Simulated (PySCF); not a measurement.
## Electron correlation in Tm³⁺ (thulium, charge +3)

[Xe] 4f12, one real determinant. Calculation: PySCF 2.14, in cc-pVTZ-X2C (10s9p7d5f3g1h, 145 functions); scalar relativity by spin-free X2C-1e. Frozen: [Kr] 4d10; 20 electrons correlated.

```json
{"level": "CCSD", "correlation energy (mhartree)": "-933.39"}
{"level": "(T)", "correlation energy (mhartree)": "-31.32"}
{"level": "CCSD(T)", "correlation energy (mhartree)": "-964.71"}
```

Diagnostics: T1 = 0.0096, D1 = 0.0170, largest double amplitude 0.037.

The real determinant used has ⟨L²⟩ near 24 against 30 for a pure H term, so it mixes terms. Spin-orbit coupling, absent here, splits the open shell strongly.

Cost of the coupled-cluster step: 390 s of wall time on 2 threads of Neoverse-V1 (shared host), for 20 correlated electrons.

The reference is one real determinant that mixes LS terms of this configuration.
